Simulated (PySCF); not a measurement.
C2H4FNOSi, SMILES O=C=N[SiH2]CF.

Coordinates come from a B3LYP-D3(BJ)/def2-SVP optimisation. This is a generated structure with no PubChem entry under its InChIKey; it may be hypothetical. Other conformers were not sampled.

Two levels are set side by side: TDA-PBE/def2-SVPD (PySCF) and TDA-ωB97X/def2-SVPD (PySCF). Vertical, same geometry. The lowest singlet is HOMO→LUMO+1 82 %, HOMO→LUMO 13 % with PBE and HOMO−1→LUMO+1 25 %, HOMO→LUMO+2 15 %, HOMO−1→LUMO+6 13 %, HOMO−1→LUMO+2 5 % with the other functional; states are paired by order. Differences are taken from unrounded values.

```json
[
 {"quantity": "lowest singlet excitation (eV)", "TDA-ωB97X": "7.36"},
 {"quantity": "lowest triplet excitation (TDA) (eV)", "TDA-ωB97X": "6.71"},
 {"quantity": "first bright state (f over 0.05) (eV)", "TDA-ωB97X": "8.56"},
 {"quantity": "its oscillator strength", "TDA-ωB97X": "0.21"}
]
```

Q: What does TDA-PBE give, and how far is it from TDA-ωB97X? (An estimate is asked for; the answer gives what the named calculation found.)

A: 
```
quantity                               TDA-PBE  TDA-PBE minus TDA-ωB97X
-------------------------------------  -------  -----------------------
lowest singlet excitation (eV)            6.51                    -0.85
lowest triplet excitation (TDA) (eV)      6.10                    -0.60
first bright state (f over 0.05) (eV)     6.63                    -1.93
its oscillator strength                   0.07                    -0.14
```

Functionals without exact exchange tend to place singlet excitations lower, as here. Differences between two approximate levels are no errors against the true value.

Rough cost on one machine, each run with all the roots and properties that it gave: TDA-ωB97X against TDA-PBE about 5 times.
